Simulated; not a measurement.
The multiplicity was assumed; other spin states weren't computed.

B3LYP has the VWN-RPA correlation part, as in Gaussian. 

Cartesian coordinates (Å):
```xyz
23

Fe    -0.0008     0.0000     0.0583
C      1.2207    -0.0042     1.7071
H      2.3113    -0.0072     1.6829
C      0.3835     1.1548     1.7106
H      0.7233     2.1913     1.6893
C     -0.9773     0.7167     1.7151
H     -1.8581     1.3603     1.6973
C     -0.9813    -0.7129     1.7144
H     -1.8657    -1.3515     1.6960
C      0.3771    -1.1585     1.7095
H      0.7111    -2.1968     1.6871
C      1.4147     0.0002    -1.4632
H      2.5049    -0.0001    -1.3865
C      0.7056     1.2287    -1.4622
H      1.2508     2.1727    -1.3831
C     -0.7125     1.2287    -1.4617
H     -1.2573     2.1726    -1.3789
C     -1.4215     0.0011    -1.4622
H     -2.5113     0.0014    -1.3780
C     -0.7132    -1.2270    -1.4628
H     -1.2586    -2.1706    -1.3807
C      0.7049    -1.2278    -1.4633
H      1.2495    -2.1722    -1.3849
```
Charge +1, spin multiplicity 1.

**Question.** What LUMO, HOMO–LUMO gap, HOMO, charge on the central atom (Mulliken) and vertical ionisation energy (Delta-SCF) does B3LYP-D3(BJ)/def2-TZVP // r2SCAN-D4/def2-SVP give?

**Answer.** 
| Property | Value |
|---|---|
| LUMO | -5.57 eV |
| HOMO–LUMO gap | 5.59 eV |
| HOMO | -11.16 eV |
| charge on the central atom (Mulliken) | 0.11 e |
| vertical ionisation energy (Delta-SCF) | 12.22 eV |
